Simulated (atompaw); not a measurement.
# Cf: PAW (atompaw) pseudisation with PBE, scalar-relativistic reference atom.

| Property | Result |
| --- | --- |
| Element | californium (Cf) |
| Generator | atompaw 4.2.0.5 |
| Type | PAW |
| Functional | PBE |
| Relativity | scalar-relativistic |
| Frozen core | [Xe] 4f14 5d10 |
| Valence charge | 20 |
| Reference configuration | 5f10 6s2 6p6 6d0 7s2 7p0 |
| Partial waves | 6s (bound): rc 1.75 bohr; 7s (bound): rc 2.35 bohr; 6p (bound): rc 2.50 bohr; 7p (bound, empty): rc 2.50 bohr; 6d (bound, empty): rc 2.50 bohr; 6d channel at 0.45 Ry: rc 0.75 bohr; 5f (bound): rc 1.00 bohr; 5f channel at 0.3 Ry: rc 2.50 bohr |
| Local potential | bessel scheme, radius 2.20 bohr |
| Core correction | smooth core density matched at 1.35 bohr |
| Augmentation charge | sinc compensation charge, radius 2.25 bohr; PAW radius 2.50 bohr; waves and projectors: custom polynom gramschmidtortho |

All-electron outer shells of the reference configuration (PBE, scalar-relativistic, ld1.x):

| shell | level (eV) | outermost node (bohr) | outermost maximum (bohr) |
| --- | --- | --- | --- |
| 5p | -262.20 | 0.37 | 0.63 |
| 5d | -126.44 | 0.39 | 0.71 |
| 6s | -56.30 | 0.69 | 1.18 |
| 6p | -24.14 | 0.79 | 1.44 |
| 5f | -4.06 | 0.38 | 0.87 |
| 7s | -3.97 | 1.56 | 3.29 |
| 7p | -0.87 | 2.05 | 5.09 |
| 6d | -0.76 | 0.95 | 2.44 |

Problem. Does this generation succeed?

Solution. No. atompaw 4.2.0.5 stopped with "atompaw: The overlap operator has at least one negative eigenvalue!": the overlap operator built from these waves and projectors is not positive definite.

Time and hardware: the atompaw run behind this lasted 8 s of wall time on one thread (processor not recorded).
